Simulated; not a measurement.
Pd(allyl)(malonaldehydate) (C₆H₈O₂Pd), relaxed as a singlet with RKS PBE-D4/def2-SVP, starting from the GFN2-xTB geometry. Force threshold 0.02 eV/Å.

In the def2 sets Pd takes a core potential; there is no spin–orbit coupling. The restricted singlet is unstable towards broken spin symmetry in Hartree–Fock (as tested in another run); at PBE-D4/def2-SVP this wasn't settled. The relaxation made no stability test and no search for a lower SCF solution. No other spin state of charge 0 was run.

Start:

```xyz
17

C     1.725    1.115   -1.394
C     2.457    0.468   -0.377
C     2.152    0.784    0.963
C    -1.863   -0.987    1.461
C    -2.670   -1.081    0.328
C    -2.281   -0.685   -0.950
O    -0.683   -0.574    1.558
O    -1.188   -0.202   -1.329
Pd    0.431    0.147   -0.055
H     1.451    2.166   -1.265
H     1.876    0.806   -2.423
H     3.083   -0.393   -0.613
H     1.907    1.816    1.224
H     2.633    0.215    1.753
H    -2.325   -1.318    2.406
H    -3.666   -1.473    0.452
H    -3.041   -0.806   -1.739
```

Estimate the energy that the relaxation releases and the steps that it takes.

0.13 eV, in 5 steps; 9.5 s on 4 threads of Intel Xeon on a shared host. No frequencies were taken in this run, so the end may be a saddle point.

Does the start keep its bonding?

By distances, no bond broke or formed. The bond that changes most is C1–Pd9, from 2.10 to 2.12 Å (atoms count from 1).

Predict the relaxed structure.


```xyz
17

C     1.7426    1.1351   -1.4060
C     2.4700    0.4697   -0.3766
C     2.1671    0.8124    0.9736
C    -1.8419   -0.9981    1.4745
C    -2.6501   -1.0899    0.3243
C    -2.2740   -0.6733   -0.9679
O    -0.6506   -0.5584    1.5795
O    -1.1697   -0.1680   -1.3533
Pd    0.4215    0.1748   -0.0508
H     1.4828    2.2038   -1.3052
H     1.7843    0.7507   -2.4374
H     3.0403   -0.4488   -0.6031
H     1.9396    1.8580    1.2471
H     2.5392    0.1767    1.7925
H    -2.2978   -1.3500    2.4324
H    -3.6621   -1.5020    0.4485
H    -3.0410   -0.7926   -1.7722
```
Bond lengths: 4 × C–C 1.41 to 1.43 Å; 3 × C–Pd 2.10 to 2.12 Å; 2 × C–O 1.27 Å; 2 × O–Pd 2.08 Å; 8 × C–H 1.10 to 1.12 Å.
